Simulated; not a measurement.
Values are calculated unless marked as measured or tabulated.
All-electron atom: Ac III in [Hg] 6p5.75 7s1 6d0.25 (fractional occupations, a model configuration). Code: a radial shooting solver on a logarithmic mesh with Libxc functionals. Model: scalar-relativistic Kohn-Sham, r2SCAN, spin-polarised, spherical densities, finite nucleus; open shells are filled with parallel spins first (spin-orbit coupling, left out, can overturn this in heavy ions); meta-GGA in the generalised Kohn-Sham scheme; Fermi nuclear charge, rms radius 5.6697 fm.

Local quantities along the radius. ELF = 1/(1 + alpha^2) is the electron localisation function; alpha = (tau - tau_W)/tau_unif compares the Pauli kinetic energy density with that of the uniform gas (summed over spins). tau is taken from the large components.

```
   r/bohr * ELF (the largest magnitude, 1, reaches the edge; | marks zero)
0.0007788 |                                                      *
 0.001072 |                                                      *
 0.001477 |                                                      *
 0.002034 |                                                      *
 0.002801 |                                                      *
 0.003857 |                                                      *
 0.005312 |                                                      *
 0.007315 |                                                    *
  0.01007 |                                               *
  0.01387 |                                *
  0.01911 |                  *
  0.02631 |                       *
  0.03623 |                                     *
   0.0499 |                                      *
  0.06872 |                     *
  0.09539 |                        *
   0.1314 |                                      *
   0.1809 |                      *
   0.2491 |                       *
   0.3431 |                                       *
   0.4725 |                       *
   0.6507 |                        *
    0.896 |                                  *
    1.234 |                   *
    1.699 |                                *
     2.34 |                              *
    3.223 |               *
    4.438 |                                   *
    6.112 |                                  *
    8.417 |  *
```

On this mesh the ELF has minima near r = 0.019, 0.081, 0.21, 0.55, 1.2, 3.2 bohr, which separate the shells, and maxima near 0.043 (0.74), 0.13 (0.71), 0.34 (0.72), 0.76 (0.64), 2.0 (0.67), 5.2 (0.72).

Timing: the run behind this needed 0.28 s of wall time on one thread of Arm Neoverse V2. The host was shared with other jobs.
